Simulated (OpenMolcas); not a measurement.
**V4+ in a ligand field**

V4+ with 6 ligands (cyanide (C-bound)) in octahedral coordination (Oh) at 1.96 Å. A charge of +0.333 e stands 2.8 Å behind each ligand. Ligand basis ANO-RCC-VDZP.
```
V     0.0000    0.0000    0.0000
C     1.9600    0.0000    0.0000
N     3.1200    0.0000    0.0000
C     0.0000    1.9600    0.0000
N     0.0000    3.1200    0.0000
C    -1.9600    0.0000    0.0000
N    -3.1200    0.0000    0.0000
C     0.0000   -1.9600    0.0000
N     0.0000   -3.1200    0.0000
C     0.0000    0.0000    1.9600
N     0.0000    0.0000    3.1200
C     0.0000    0.0000   -1.9600
N     0.0000    0.0000   -3.1200
```

```json
{
  "Program": "OpenMolcas 26.06",
  "Method": "SS-CASPT2, IPEA 0.25 Eh, imaginary shift 0.1 Eh (closed shells correlated: 3s 3p and the ligand valence shells)",
  "Basis": "ANO-RCC-VDZP [5s4p2d1f]",
  "Scalar Hamiltonian": "DKH2, point nucleus",
  "Active space": "1 electron in 5 orbitals (3d)",
  "State averaging": "2S+1 = 2 even, 5 roots",
  "Spin-orbit coupling": "state interaction with AMFI integrals over the reference wave functions"
}
```

The lowest spin-free states (labels of O, the rotations of Oh), above the lowest:

```
State  Degeneracy  E (cm-1)
  2T2           3         0
   2E           2     43260
```

The lowest levels with spin-orbit coupling:

```
E (cm-1)  Degeneracy  Label  2S+1               g
       0           4     Γ8     2                
     280           2            2  1.95 1.95 1.95
   43350           4     Γ8     2
```

Powder χT (cm3 K/mol): 0.00393 at 2 K, 0.0186 at 10 K, 0.0922 at 50 K, 0.182 at 100 K, 0.321 at 200 K, 0.401 at 300 K. The effective moment at 300 K is 2.828 √(χT) = 1.79 μB.

The lowest level has 2S+1 = 2, for which the spin-only value is χT = S(S+1) / 2 = 0.375 cm3 K/mol (g = 2). The computed 0.401 at 300 K differs by +0.026, through orbital momentum, spin-orbit coupling and any other state in reach. With a threefold ground state the orbital momentum is unquenched, so the spin-only value is not expected to hold.

The gap between the two states is 10Dq = 43260 cm-1.

Roots that are degenerate in the reference are averaged as groups; the widest CASPT2 spread within a group is 180 cm-1 (the 3-fold group of multiplicity 2 near 0 cm-1 above the lowest state of its run). Shifts and gaps below about the spread of the groups concerned are not significant. Over all roots computed the reference weight is 0.54 to 0.55; a low but even weight reflects the number of correlated electrons. An orbital triplet at a regular site is open to Jahn-Teller coupling, which can distort the site and quench the lowest spin-orbit gaps and is left out. The least metal-like active orbital is 75 % on the metal (Löwdin) and no ligand orbital is active, so the numbers are rough. Ligand-to-metal charge-transfer states are missing. With one d shell and no ligand orbital active, 10Dq can be off by a tenth or more. No π* orbital is active, which lowers the field, and the bond length is a model value, so 10Dq can be off either way by tens of per cent, and charge-transfer states below the high d-d states are missing. No measured value stands beside these numbers; the geometry is a model, was not optimised and need not be the one that this ion takes.

The CASPT2 steps took 48 s on 1 thread of Arm Neoverse V2, on a shared host; the integral step is not counted.
